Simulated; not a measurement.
**Energy profile**

The step: CH₅AlO₂ ([CH3][Al]([OH])[OH]) + H₂O → AlH₃O₃ ([OH][Al]([OH])[OH]) + CH₄; bonds formed: C2–H5; dative contacts that become bonds: Al1–O6; bonds broken: Al1–C2, H5–O6 (atoms numbered as in the saddle structure below).

Al1  (-0.460, -0.407, 0.171)
C2  (1.020, 0.684, -0.851)
O3  (-1.591, -0.902, -0.998)
O4  (0.135, -1.439, 1.394)
H5  (0.208, 1.253, 0.237)
O6  (-0.727, 1.220, 0.999)
H7  (0.625, 0.677, -1.869)
H8  (1.540, 1.642, -0.732)
H9  (1.809, -0.069, -0.757)
H10  (-2.272, -1.550, -0.835)
H11  (0.194, -2.387, 1.312)
H12  (-0.480, 1.279, 1.927)
(Å)

Electronic energies by CCSD(T) at an estimated basis limit (MP2 extrapolated from triple and quadruple zeta, plus CCSD(T) − MP2 in triple zeta), on PBE0-D4/def2-TZVP structures; CH7AlO3, closed shell; no counterpoise correction. Computed with an electronic-structure code (basis: def2-TZVPP and def2-QZVPP); correlated methods freeze the cores. Extrapolation: Hartree–Fock as exp(−7.88 √X), correlation as X^−2.97.

Task: Give the profile in eV, counted from the separated reactants. (To be estimated.)

Result: The calculation gives:
```json
{"point": "separated: CH5AlO2 (linked as [CH3][Al]([OH])[OH]; Al1, C2, O3, O4, H7, H8, H9, H10, H11; singlet) + H2O (H5, O6, H12; singlet)", "eV": "0.000"}
{"point": "start structure", "eV": "-0.833"}
{"point": "saddle", "eV": "0.089"}
{"point": "end structure", "eV": "-1.429"}
{"point": "separated: AlH3O3 (linked as [OH][Al]([OH])[OH]; Al1, O3, O4, O6, H10, H11, H12; singlet) + CH4 (C2, H5, H7, H8, H9; singlet)", "eV": "-1.338"}
```

The T1 diagnostic stays at or below 0.013.

The step is the kind of ligand exchange by which a precursor binds to a hydroxyl group, or is hydrolysed, in atomic layer deposition of oxides.

For scale, one of the runs: CCSD(T)/def2-TZVPP, 264 basis functions, launched by `dft run in.yaml --threads 8 --pin off --events-out ev --progress --plain --max-ram 19148MiB`. The run took 33 s on 8 CPU threads of an AMD EPYC 9R45 (shared host), with 6.7 GiB of host memory at its peak.
